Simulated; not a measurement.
All-electron atom: In in [Kr] 4d10 5s2 5p1 (the NIST ground configuration). All-electron calculation, scalar-relativistic Kohn-Sham, PBE, spin-polarised, spherical densities, finite nucleus; open shells are filled with parallel spins first (spin-orbit coupling, left out, can overturn this in heavy ions); Fermi nuclear charge, rms radius 4.6156 fm. Program: a radial shooting solver on a logarithmic mesh with Libxc functionals.

Unscreened Slater integrals over Kohn-Sham orbitals (cm^-1). They are taken over the spin-up orbitals.

| integral | value |
|---|---|
| F0(5p,5p) | 53894 |
| F2(5p,5p) | 27640 |
| F0(5p,5s) | 62014 |
| G1(5p,5s) | 37236 |
| F0(5p,4d) | 70182 |
| F2(5p,4d) | 15640 |
| G1(5p,4d) | 5678.0 |
| G3(5p,4d) | 4634.7 |
| F0(5p,4p) | 71276 |
| F2(5p,4p) | 11453 |
| G0(5p,4p) | 1919.8 |
| G2(5p,4p) | 2399.0 |
| F0(5s,5s) | 75744 |
| F0(5s,4d) | 94102 |
| G2(5s,4d) | 13177 |
| F0(5s,4p) | 96702 |
| G1(5s,4p) | 5375.5 |
| F0(4d,4d) | 168460 |
| F2(4d,4d) | 83501 |
| F4(4d,4d) | 54571 |
| F0(4d,4p) | 187620 |
| F2(4d,4p) | 92780 |
| G1(4d,4p) | 117180 |
| G3(4d,4p) | 71735 |
| F0(4p,4p) | 214220 |
| F2(4p,4p) | 112240 |

Derived for the open shells (J is the average intra-shell exchange parameter used in DFT+U). 5p: J = F2/5 = 5528 cm^-1.

Timing: the run behind this took 0.2 s on one thread (processor not recorded).
